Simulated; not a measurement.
Exchange energies: the exact (Fock) value of the Kohn-Sham orbitals and density-functional approximations, as 100 (|E| - |E exact|)/|E exact|, negative where the magnitude is too small. Species: Os48+ [Ar] 3d10; K+ [Ar]. Calculated with a radial shooting solver on a logarithmic mesh with Libxc functionals: non-relativistic Kohn-Sham, PBE, spin-polarised, spherical densities, point nucleus. Every spin shell is full or empty, so the densities are truly spherical. Functionals are evaluated on that one density, not self-consistently.

functional          Os48+        K+
exact (hartree)  -226.995  -32.5514
LDA                 -5.39     -7.52
PBE                 -0.74     -0.57
PBEsol              -2.61     -3.35
revPBE              -0.51     -0.20
RPBE                -0.46     -0.08
PW91                -0.33     -0.14
PW86                -0.53     +0.38
G96                 +0.15     +0.08
APBE                0.00     +0.52
TPSS                -0.56     +0.15
r2SCAN              -0.24     +0.02
Tao-Mo              -1.08     -0.24
TASK                -1.88     -2.91
MVS                 -0.09     -0.17

Time and hardware: of two timed runs behind this, the shorter needed 0.11 s of wall time and the longer 0.12 s, on one thread (processor not recorded).
